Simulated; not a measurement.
Reactions of CH₄Cl₂GeO₂, SMILES `C[O][Ge]([OH])([Cl])[Cl]`.

Program: an electronic-structure code. Geometries: PBE0-D4/def2-TZVP. ΔE: electronic, gas phase. CCSD(T)/CBS is the MP2 limit (def2-TZVPP, def2-QZVPP) plus CCSD(T) − MP2 in def2-TZVPP, frozen cores. This one scheme is used for every species, atoms too. Open shells (•) are unrestricted, without spin–orbit coupling. Spin–orbit coupling would lower the free atoms: a little for Cl. Bonds to Ge are less sure, by a few kJ/mol each and by 10 to 20 or more in all where they break to atoms, as the def2 sets lack core-valence functions. Scalar relativity is left out up to krypton. Each species was taken in one conformer, which may not be the lowest.

| reaction | HF/CBS(def2) (kJ/mol) | MP2/CBS(def2) (kJ/mol) |
| --- | --- | --- |
| `C[O][Ge]([OH])([Cl])[Cl]` → Cl• + `C[O][Ge]([OH])[Cl]`• | 310 | 443 |
| `C[O][Ge]([OH])([Cl])[Cl]` + HCl → `[OH][Ge]([Cl])([Cl])[Cl]` + CH₃OH | -25 | -23 |
| `C[O][Ge]([OH])([Cl])[Cl]` + SiH₄ → `C[O][Ge]([OH])([SiH3])[Cl]` + HCl | 75 | 55 |
| `C[O][Ge]([OH])([Cl])[Cl]` + H–F → `C[O][Ge]([OH])([F])[Cl]` + HCl | -8 | 16 |
| `C[O][Ge]([OH])([Cl])[Cl]` + H₂O → `[OH][Ge]([OH])([Cl])[Cl]` + CH₃OH | -2 | 9 |
| `C[O][Ge]([OH])([Cl])[Cl]` + `C[SiH](F)C#N` → `C[Si](C)(F)C#N` + `[OH][Ge]([OH])([Cl])[Cl]` | -96 | -116 |
| `C[O][Ge]([OH])([Cl])[Cl]` + H₂ → `C[O][GeH]([OH])[Cl]` + HCl | 40 | 60 |

**Question.** Give the CCSD(T)/CBS values in the same order. (Estimate.)

**Answer.** The program gave: 420, -20, 50, 10, 8, -110, 51 kJ/mol.

Largest T1 diagnostic: 0.015, for `C[O][Ge]([OH])[Cl]`•.

Wall-clock times of runs on species here (2 to 12 atoms): CCSD(T)/def2-QZVPP single point (6 runs), 0.15 to 87 s each on 2 threads; PBE0-D4/def2-TZVP vibrational analysis (11 runs), 0.15 s to 3.7 min each on 2 to 4 threads. They ran on Arm Neoverse V1 or Intel Xeon Platinum 8259CL (where recorded). Some hosts were shared, and the program was a development build.
